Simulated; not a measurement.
Valence configurations of Cf (all share [Rn]). Calculated with a radial shooting solver on a logarithmic mesh with Libxc functionals: non-relativistic Kohn-Sham, BLYP, spin-unpolarised, spherical densities, point nucleus; relativity is left out, which matters for an element this heavy. Energies are relative to 5f10 7s2; eigenvalues in eV.

valence,E (eV),e(5f),e(6d),e(7p),e(7s)
5f11 7s1,-5.735,-4.994,-,-,-2.114
5f10 7s2,0.000,-11.850,-,-,-3.152
5f10 6d0.5 7s1.5,0.501,-10.940,-1.756,-,-2.881
5f10 7s1.5 7p0.5,1.010,-12.420,-,-1.406,-3.462
5f10 6d1 7s1,1.114,-10.193,-1.342,-,-2.660
5f10 7s1 7p1,2.056,-12.959,-,-1.619,-3.747
5f9.5 7s2 7p0.5,6.260,-16.001,-,-1.629,-3.937
5f9.5 6d1 7s1 7p0.5,6.580,-13.948,-2.722,-1.320,-3.354
5f9 7s2 7p1,14.383,-20.185,-,-2.055,-4.668

NIST lists [Rn] 5f10 7s2 as the ground configuration; this level of theory puts 5f11 7s1 lower, by 5.735 eV. The energies are those of spherical spin-averaged densities, not of single terms. No valid solution was reached for [Rn] 5f12. Relativity is left out, which favours d and f over s occupation in heavy atoms.

Timing: 10 timed runs behind this (1 unconverged or failed) lasted 0.15 to 1.2 s of wall time each (median 0.16 s), on one thread (processor not recorded).
